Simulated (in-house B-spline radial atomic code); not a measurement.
Atomic self-consistent-field run: Fr. Method: scalar-relativistic (X2C) B97-1, spin-polarised, spherical fractional occupations, Fermi nucleus of rms radius 5.6951 fm. Calculated with a B-spline radial code for spherical atoms.

Command:
```bash
python run_scf.py task.json out
```
Settings (nuclear radius in fm, mass in u):
```
Z                87
configuration    [Rn] 7s1
hamiltonian      x2c
method           b97_1
spin_polarised   True
nucleus          fermi
rms_radius       5.6951
atomic_mass      223.01973
speed_of_light   137.035999084
```

Output (hartree, bohr):
```
 radial grid: 76 intervals, B-splines of order 8, outer radius 50 bohr

 iter        energy (Eh)    residual
    1      -24264.044654    1.13e+00
    2      -24264.883846    1.39e-01
    3      -24265.148526    3.18e-02
    4      -24265.154948    1.40e-02
    5      -24265.155553    1.96e-03
    6      -24265.155644    6.67e-04
    7      -24265.155655    2.36e-04
    8      -24265.155656    6.99e-05
    9      -24265.155656    1.37e-05
   10      -24265.155656    1.35e-06
   11      -24265.155656    2.15e-07

 total energy                    -24265.15566
 kinetic                           28926.6397
 electron-nucleus                 -61981.2082
 Hartree                            9228.1316
 exact exchange                      -90.7446
 exchange-correlation               -347.9742

 orbital      occ     eigenvalue          <r>       <r^2>       <1/r>       r_max
 1s up      1.000     -3714.2792    0.0138946 0.000276346     126.642    0.007906
 1s down    1.000     -3714.2789    0.0138946 0.000276346     126.642    0.007906
 2s up      1.000      -680.6889    0.0612528  0.00451516     30.0687     0.05232
 2s down    1.000      -680.6887    0.0612528  0.00451517     30.0686     0.05232
 2p up      3.000      -579.2570    0.0564332  0.00391696      22.991     0.04348
 2p down    3.000      -579.2569    0.0564332  0.00391696      22.991     0.04348
 3s up      1.000      -168.5565     0.159824   0.0293822     10.6924      0.1485
 3s down    1.000      -168.5563     0.159824   0.0293823     10.6924      0.1485
 3p up      3.000      -139.7283     0.162425   0.0307233     8.84386      0.1492
 3p down    3.000      -139.7282     0.162425   0.0307233     8.84386      0.1492
 3d up      5.000      -110.8362      0.14836   0.0257531     8.07647       0.122
 3d down    5.000      -110.8361      0.14836   0.0257531     8.07647       0.122
 4s up      1.000       -41.0922     0.350151    0.138534     4.47974      0.3323
 4s down    1.000       -41.0919     0.350152    0.138535     4.47972      0.3323
 4p up      3.000       -31.5610     0.373676    0.158774     3.81434      0.3513
 4p down    3.000       -31.5608     0.373675    0.158773     3.81435      0.3513
 4d up      5.000       -20.7423     0.391329    0.176532     3.39175      0.3567
 4d down    5.000       -20.7421     0.391327    0.176531     3.39176      0.3567
 5s up      1.000        -8.3461     0.751993    0.632497     1.89977      0.7059
 5s down    1.000        -8.3455     0.752006    0.632511      1.8997      0.7059
 5p up      3.000        -5.4890     0.846033    0.804364     1.60284      0.7815
 5p down    3.000        -5.4886     0.845978     0.80425     1.60294      0.7815
 4f up      7.000        -9.2037     0.397205    0.186339     3.01823      0.3144
 4f down    7.000        -9.2035     0.397203    0.186337     3.01824      0.3144
 5d up      5.000        -2.2068      1.03494     1.22326     1.27251      0.9083
 5d down    5.000        -2.2061      1.03482     1.22301     1.27268      0.9082
 6s up      1.000        -1.1116      1.77319     3.52767    0.743792       1.588
 6s down    1.000        -1.1093      1.77483     3.53491    0.743035       1.589
 6p up      3.000        -0.4923      2.24955     5.74809    0.570067       1.932
 6p down    3.000        -0.4910      2.24755     5.72907     0.57025       1.931
 7s up      1.000        -0.0912      5.61901     36.0845    0.222045       4.733
```

Time taken, with all properties: 0.77 s on 1 thread of Intel(R) Xeon(R) Platinum 8375C CPU @ 2.90GHz (shared host).

One-electron X2C: radii and densities carry no picture-change correction, so inner-shell <1/r> comes out high (for 1s by about 2 % at Z = 33, 5 % at 54, 10 % at 75, 30 % at 118) and <r> low.
